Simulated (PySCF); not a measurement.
F2Ge, charge -1, doublet, at a GFN2-xTB geometry (a state made from the parent by changing its charge; the spin is typed, not shown lowest) (in this run its highest filled SCF level lies above zero, so its values depend strongly on the basis, on diffuse functions most of all). Base run: R2SCAN/6-31G* (PySCF).

Here is a job for PySCF.
```python
from pyscf import gto, scf, dft

mol = gto.Mole()
mol.atom = '''
    Ge    0.01273408   -0.00945855    0.40380931
    F     0.85130033    1.56847282   -0.70909783
    F    -0.89657706   -1.53484242   -0.72666861
'''
mol.basis = '6-31g*'
mol.charge = -1
mol.spin = 1
mol.verbose = 4
mol.build()

mf = dft.UKS(mol)
mf.xc = 'r2scan'
mf.kernel()
```

Variants of this job, named by their change:

```tsv
change	ΔE vs base (eV)	<S^2>	SCF cycles	outcome
base	0.00	0.755	12	converged
charge = -1; multiplicity = 4	4.05	3.760	12	converged
charge = -2; multiplicity = 1	6.01	0.000	10	converged
charge = -1; multiplicity = 4; reference = restricted open-shell	4.14	3.750	14	converged
charge = 0; multiplicity = 3	4.24	2.013	13	converged
charge = 0; multiplicity = 1	1.34	0.000	11	converged
charge = -1; multiplicity = 6	-	-	22	not converged
reference = restricted open-shell	0.03	0.750	12	converged
charge = 1; multiplicity = 2	(withheld)	(withheld)	13	converged
```

Task: Complete the blanks.

Result: 
- charge = 1; multiplicity = 2, ΔE vs base (eV): 12.74
- charge = 1; multiplicity = 2, <S^2>: 0.772

Open shells are given as the SCF converged; they aren't shown to be the lowest states, and a large step between rows can be another state.

All states are at the same geometry, so the differences are vertical. Another spin state of an ion may lie lower. Anions depend strongly on diffuse functions, and one that lies above the neutral species isn't bound at this level. A row whose <S^2> is well above S(S+1) is a mixture of spin states.
